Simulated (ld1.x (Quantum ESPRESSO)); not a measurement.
BLYP RRKJ dataset for praseodymium (Pr), scalar-relativistic all-electron reference.

* Element: Pr (Z = 59)
* Generator: ld1.x (Quantum ESPRESSO) 7.5
* Type: norm-conserving RRKJ (Kleinman–Bylander form)
* Functional: BLYP
* Relativity: scalar-relativistic
* Frozen core: [Kr] 4d10
* Valence charge: 13
* Reference configuration: 4f3 5s2 5p6 5d0 6s0.5 6p0 (charge +1.5)
* Partial waves: 5s (bound): rc 2.20 bohr; 5p (bound): rc 1.60 bohr; 5d (bound, empty): rc 3.70 bohr; 4f (bound): rc 1.25 bohr
* Local potential: all-electron potential smoothed inside 1.05 bohr (lloc = -1)
* Core correction: Bessel-smoothed model core inside 0.65 bohr
* rho0: 0.01

Occupied shells without a wave of their own: 6s. They enter only through the test configuration that unscreens the potential, and ld1.x also counts them in the model core charge.

All-electron outer shells of the reference configuration (BLYP, scalar-relativistic, ld1.x):

| shell | level (eV) | outermost node (bohr) | outermost maximum (bohr) |
| --- | --- | --- | --- |
| 4p | -224.00 | 0.32 | 0.60 |
| 4d | -119.35 | 0.30 | 0.64 |
| 5s | -48.03 | 0.74 | 1.35 |
| 5p | -30.41 | 0.79 | 1.53 |
| 6s | -10.72 | 1.80 | 3.48 |
| 5d | -10.28 | 0.90 | 2.19 |
| 4f | -10.16 | – | 0.69 |
| 6p | -7.45 | 2.13 | 4.31 |

Q: Does the generator finish with these settings?

A: No. ld1.x (Quantum ESPRESSO) 7.5 stopped with "compute_phi: phi has nodes before r_c": the RRKJ expansion in Bessel functions gave a pseudo-wave with a node inside its radius. Before that it printed "This function has    1 nodes for 0 < r <    1.604".

Run time: the run behind this lasted 0.22 s of wall time on one thread (processor not recorded).
